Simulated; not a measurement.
The numbers below are computed, except where a source is named.
Rn8+, 78 electrons, occupied as [Xe] 4f14 5d10. Level of theory: scalar-relativistic Kohn-Sham, PBEsol, spin-polarised, spherical densities, point nucleus (a radial shooting solver on a logarithmic mesh with Libxc functionals).

Unscreened Slater integrals over Kohn-Sham orbitals (cm^-1). They are taken over the spin-up orbitals.

F0(5d,5d): 190280
F2(5d,5d): 101440
F4(5d,5d): 68891
F0(5d,5p): 206160
F2(5d,5p): 107430
G1(5d,5p): 133010
G3(5d,5p): 83705
F0(5d,5s): 214760
G2(5d,5s): 92075
F0(5d,4f): 241340
F2(5d,4f): 63203
F4(5d,4f): 30410
G1(5d,4f): 18643
G3(5d,4f): 19044
G5(5d,4f): 15719
F0(5p,5p): 228130
F2(5p,5p): 123450
F0(5p,5s): 240940
G1(5p,5s): 160760
F0(5p,4f): 281000
F2(5p,4f): 87439
G2(5p,4f): 28966
G4(5p,4f): 25870
F0(5s,5s): 257110
F0(5s,4f): 309990
G3(5s,4f): 37840
F0(4f,4f): 491110
F2(4f,4f): 249910
F4(4f,4f): 160550
F6(4f,4f): 116640

The run behind this took 0.28 s (wall time) on one thread (processor not recorded).
